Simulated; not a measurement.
V, configuration [Ar] 3d3 4s2. Calculated with a radial shooting solver on a logarithmic mesh with Libxc functionals: Dirac Kohn-Sham, PBE, spin-unpolarised, spherical densities, finite nucleus; open shells are shared between the two j in proportion to 2j + 1; Fermi nuclear charge, rms radius 3.6002 fm.

Normalised radial functions P(r) = r R(r) (large component), r in bohr:

r,2p3/2,3p1/2
0.002855,0.0030,0.0015
0.003747,0.0051,0.0024
0.004919,0.0087,0.0038
0.006456,0.0147,0.0062
0.008475,0.0247,0.0102
0.01112,0.0411,0.0165
0.0146,0.0680,0.0268
0.01901,0.1095,0.0424
0.02496,0.1762,0.0672
0.03276,0.2778,0.1046
0.04299,0.4269,0.1588
0.05643,0.6344,0.2330
0.07408,0.9037,0.3263
0.09723,1.2196,0.4294
0.1276,1.5378,0.5182
0.1675,1.7795,0.5509
0.2199,1.8480,0.4732
0.2886,1.6753,0.2411
0.3788,1.2811,-0.1407
0.4972,0.7913,-0.5873
0.6527,0.3752,-0.9473
0.8567,0.1271,-1.0712
1.124,0.0281,-0.9231
1.464,0.0039,-0.6252
1.922,0.0003,-0.3211
2.523,0.0000,-0.1220
3.311,0.0000,-0.0322
4.346,0.0000,-0.0053
5.705,0.0000,-0.0005
7.488,0.0000,0.0000
9.829,0.0000,0.0000

2p3/2: eigenvalue -500.66 eV, 0 radial nodes, <r> = 0.275 bohr, 90 % of the charge inside 0.451 bohr. 3p1/2: eigenvalue -44.589 eV, 1 radial node at r = 0.346 bohr, <r> = 1.01 bohr, 90 % of the charge inside 1.56 bohr.

Time and hardware: the run behind this needed 0.12 s on one thread (processor not recorded).
